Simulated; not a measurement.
Input (CCSD(T)/aug-cc-pVDZ):

Input:
```yaml
crystal:
  periodic: [false, false, false]
  atoms:
    - {symbol: N, position_ang: [-1.09895445, 0.24210559, 0.04933160]}
    - {symbol: C, position_ang: [0.18292093, 0.38685930, -0.06554635]}
    - {symbol: O, position_ang: [1.06504916, -0.54321309, -0.00639096]}
    - {symbol: H, position_ang: [-1.55012573, -0.65357977, 0.20314888]}
    - {symbol: H, position_ang: [-1.70318167, 1.05336799, -0.01456906]}
    - {symbol: H, position_ang: [0.59089722, 1.37957484, -0.22917117]}
    - {symbol: H, position_ang: [0.73717246, -1.44955323, 0.13967593]}
basis:
  gaussian:
    orbitals: aug-cc-pVDZ
total_charge: 1
magnetization: {spin_polarized: false}
correlation: {method: ccsd_t, electrons: outside_noble_gas}
output: {forces: true}
```

End of the output:

```
integrals: 0.15 GiB planned
1021 factors; integrals over basis functions are off by at most 6.8e-4 eV
mean field: 0.26 GiB planned
mean field evaluation 1: about -4601.7749 eV, gradient 5.2e1 eV
mean field evaluation 2: about -4601.7756 eV, gradient 5.2e1 eV
mean field evaluation 4: about -4606.7534 eV, gradient 3.6e0 eV
mean field evaluation 8: about -4606.7894 eV, gradient 2.3e-4 eV
mean field evaluation 16: about -4606.7891 eV, gradient 2.6e-1 eV
mean field -4606.78938550 eV, -169.2963873231 hartree, gradient 1.5e-6 eV, S^2 0.000000; 0 other end points of the search recorded, 0 dependent functions left out
3 core orbitals not correlated
reference -4606.78938550 eV, -169.2963873231 hartree; 9, 9 occupied and 93, 93 virtual orbitals, 1021 factors
densities: 0.77 GiB planned
second order -13.49478872 eV of doubles, -0.00000000 eV of singles
coupled cluster: 0.54 GiB planned
cycle   1  -13.68971660 eV  change   -1.9e-1 eV  update   8.8e-2
cycle   2  -14.02871062 eV  change   -3.4e-1 eV  update   2.6e-2
cycle   3  -14.12629603 eV  change   -9.8e-2 eV  update   1.5e-2
cycle   4  -14.12021932 eV  change    6.1e-3 eV  update   4.1e-3
cycle   5  -14.11748795 eV  change    2.7e-3 eV  update   1.5e-3
cycle   6  -14.11789298 eV  change   -4.1e-4 eV  update   4.3e-4
cycle   7  -14.11760103 eV  change    2.9e-4 eV  update   1.1e-4
cycle   8  -14.11753637 eV  change    6.5e-5 eV  update   3.8e-5
cycle   9  -14.11753721 eV  change   -8.4e-7 eV  update   1.7e-5
cycle  10  -14.11753600 eV  change    1.2e-6 eV  update   7.0e-6
perturbative correction -0.46630593 eV, -0.0171364270 hartree
the calculation of the forces begins
Total energy: -4621.37322743 eV, -169.8323336288 hartree
Atom 0 at    -1.098954     0.242106     0.049332 Å, force    -0.824616    -0.068739     0.070627 eV/Å
Atom 1 at     0.182921     0.386859    -0.065546 Å, force     0.120131     0.453897    -0.069869 eV/Å
Atom 2 at     1.065049    -0.543213    -0.006391 Å, force     0.930226    -0.657861     0.019036 eV/Å
Atom 3 at    -1.550126    -0.653580     0.203149 Å, force    -0.092896    -0.279205     0.044393 eV/Å
Atom 4 at    -1.703182     1.053368    -0.014569 Å, force    -0.137063     0.245861    -0.022795 eV/Å
Atom 5 at     0.590897     1.379575    -0.229171 Å, force     0.138799     0.363426    -0.059116 eV/Å
Atom 6 at     0.737172    -1.449553     0.139676 Å, force    -0.134581    -0.057378     0.017722 eV/Å
Dipole moment:    -0.569511    -0.012725     0.044114 e Å
```

It need not be the lowest isomer of its formula.
